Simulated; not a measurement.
Reactions of GeH$_{6}$NOSb, SMILES `[NH2][GeH]([OH])[SbH2]`.

Program: an electronic-structure code. Geometries: PBE0-D4/def2-TZVP. ΔE: electronic, gas phase. CCSD(T)/CBS is the MP2 limit (def2-TZVPP, def2-QZVPP) plus CCSD(T) − MP2 in def2-TZVPP, frozen cores. This one scheme is used for every species, atoms too. For atomizations the MP2-based limit and the directly extrapolated one differ by several kJ/mol either way, and by 10 to 25 for some Ge, Se and Sn compounds, so smaller differences from it don't rank the levels. Functionals use def2-TZVPP. B3LYP here is the variant with VWN-RPA as its local correlation; programs differ in this. Open shells (•) are unrestricted, without spin–orbit coupling. Spin–orbit coupling would lower the free atoms: a little for O; clearly for Ge. def2 core potentials past Kr. For Ge, Sb outer-core shells are correlated without core-valence functions, so the limit isn't a true one: a few kJ/mol of doubt a bond, and 10 to 20 or more in all where bonds break to atoms. Scalar relativity is left out up to krypton. Each species was taken in one conformer, which may not be the lowest.

```csv
reaction,HF/CBS(def2) (eV),B3LYP-D4 (eV),B2PLYP (eV),CCSD(T)/CBS(def2) (eV)
`[NH2][GeH]([OH])[SbH2]` + `NC=O` → `O=C[NH][SbH2]` + `[NH2][GeH2][OH]`,0.47,0.58,0.54,0.52
`[NH2][GeH]([OH])[SbH2]` → Ge• + 6 H• + N• + O• + Sb•,19.57,30.43,29.93,30.59
`[NH2][GeH]([OH])[SbH2]` + CH₄ → `[CH3][GeH]([NH2])[OH]` + stibine,0.43,0.61,0.55,0.54
`[NH2][GeH]([OH])[SbH2]` + H–F → `[NH2][GeH]([OH])[F]` + stibine,-0.83,-0.45,-0.54,-0.38
`[NH2][GeH]([OH])[SbH2]` + `COCF` → `[NH2][GeH]([OH])[F]` + `CO[CH2][SbH2]`,-0.62,-0.48,-0.56,-0.59
`[NH2][GeH]([OH])[SbH2]` → `[NH2][Ge][OH]` + stibine,0.64,0.64,0.67,0.83
`[NH2][GeH]([OH])[SbH2]` + fluoromethane → `[NH2][GeH]([OH])[CH2]F` + stibine,0.66,0.73,0.70,0.71
`[NH2][GeH]([OH])[SbH2]` → `[NH2][GeH]` + `[OH][SbH2]`,1.59,1.60,1.65,1.77
`[NH2][GeH]([OH])[SbH2]` + `CCl` → `[NH2][GeH]([OH])[CH2]Cl` + stibine,0.50,0.60,0.56,0.54
`[NH2][GeH]([OH])[SbH2]` → `[NH2][SbH2]` + `[OH][GeH]`,1.72,1.75,1.79,1.93
```

Largest T1 diagnostic: 0.017, for `O=C[NH][SbH2]`.

Wall-clock times of runs on species here (2 to 11 atoms): PBE0-D4/def2-TZVPP single point (20 runs), 0.15 to 7 s each on 2 to 4 threads; CCSD(T)/def2-QZVPP single point (7 runs), 0.75 to 65 s each on 2 threads, plus one NVIDIA H100 GPU for one of the runs; CCSD(T)/def2-TZVPP single point (20 runs), 0.25 s to 5.6 min each on 2 to 4 threads, plus one NVIDIA H100 GPU for one of the runs; PBE0-D4/def2-TZVP vibrational analysis (18 runs), 1.2 s to 3.1 min each on 2 to 4 threads. They ran on various AMD EPYC, Arm Neoverse and Intel Xeon processors (where recorded). Some hosts and some GPUs were shared, so the times are rough. The program was a development build.
